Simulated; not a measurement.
Process, species as SMILES: FC(F)CC(F)(F)F -> [CH2]C(F)F + F[C](F)F (the C-C bond at the site shown breaks; other sites are not compared here)
Structures are relaxed separately at B3LYP-D3(BJ)/def2-TZVP, one conformer each, not searched for the lowest.

Property: bond dissociation energy (electronic energy difference), in kcal/mol. Cores are frozen in the correlated levels unless marked. UHF or UKS for open shells. Spin-orbit coupling is left out. Non-relativistic. Basis-set limits of correlation are two-point, X^-3; Hartree-Fock from the larger set. The bracket is a focal-point correction in the basis named.

```
level                                                                 program  bond dissociation energy (kcal/mol)  minus last row
-------------------------------------------------------------  --------------  -----------------------------------  --------------
B3LYP-D3(BJ)/def2-TZVPD                                       unnamed + dftd3                                 96.8            -8.5
PBE0/6-31G*                                                           unnamed                                103.4            -1.9
HSE06-D3(BJ)/def2-TZVPD                                       unnamed + dftd3                                 99.0            -6.3
SCS-MP2/6-31G                                                         unnamed                                100.0            -5.3
CCSD(T)/cc-pVDZ                                                       unnamed                                102.9            -2.4
RI-MP2/CBS(aug-cc-pVTZ,aug-cc-pVQZ)+[CCSD(T)-MP2]/aug-cc-pVDZ         unnamed                                105.7             0.4
RI-MP2/CBS(aug-cc-pVTZ,aug-cc-pVQZ)+[CCSD(T)-MP2]/aug-cc-pVTZ         unnamed                                105.3             0.0
```
